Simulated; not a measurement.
Program: an electronic-structure code. Geometries: PBE0-D4/def2-TZVP. ΔE: electronic, gas phase. CBS: MP2 limit from def2 TZ/QZ plus the TZ coupled-cluster correction, frozen cores. This one scheme is used for every species. Functionals use def2-TZVPP. HSE06 is defined as in plane-wave codes. Each species was taken in one conformer, which may not be the lowest.

Consider the ligand exchange at a B–N bond: `BN(C)B(C)F` + `C=N` → `C=NB(C)F` + `BNC`.

```csv
level,ΔE (kcal/mol),difference from CCSD(T)/CBS
PBE-D4,-1.8,-4.7
revPBE-D4,-0.8,-3.7
B97M-V,0.6,-2.3
r2SCANh-D4,0.2,-2.7
HSE06-D4,-0.2,-3.1
BHLYP-D4,1.3,-1.6
BLYP,-3.5,-6.4
r2SCAN,-0.5,-3.4
PBE0,-0.9,-3.8
r2SCANh,-0.1,-3.0
LC-ωPBE,-0.2,-3.1
CCSD/def2-SVP,1.0,-1.9
CCSD(T)/def2-SVP,0.9,-2.0
MP2/def2-TZVPP,2.9,0.0
CCSD/def2-TZVPP,3.2,0.3
SCS-MP2/def2-QZVPP,2.7,-0.2
CCSD(T)/CBS,2.9,0
```

Largest T1 diagnostic among the species: 0.013.

At CCSD(T), def2-SVP lies −2.0 kcal/mol from the extrapolated value and def2-TZVPP +0.3 kcal/mol. Leaving LDA and LC-ωPBE aside and taking each functional with its dispersion term where it has one, the values, not all of them listed here, spread over 3.6 kcal/mol, from PBE-D4 to ωB97X-V.

CCSD(T)/CBS has its own doubt, a few kJ/mol and more with outer-core shells, so smaller differences from it don't rank the levels.

Wall times of runs on species here (5 to 14 atoms): revPBE-D4/def2-TZVPP single point (4 runs), 0.75 to 2.9 s each; PBE0-D4/def2-TZVP vibrational analysis (4 runs), 11 s to 4.3 min each. They ran on 2 to 4 threads of various AMD EPYC and Arm Neoverse processors (where recorded). Some hosts were shared with other jobs. The program was a development build.
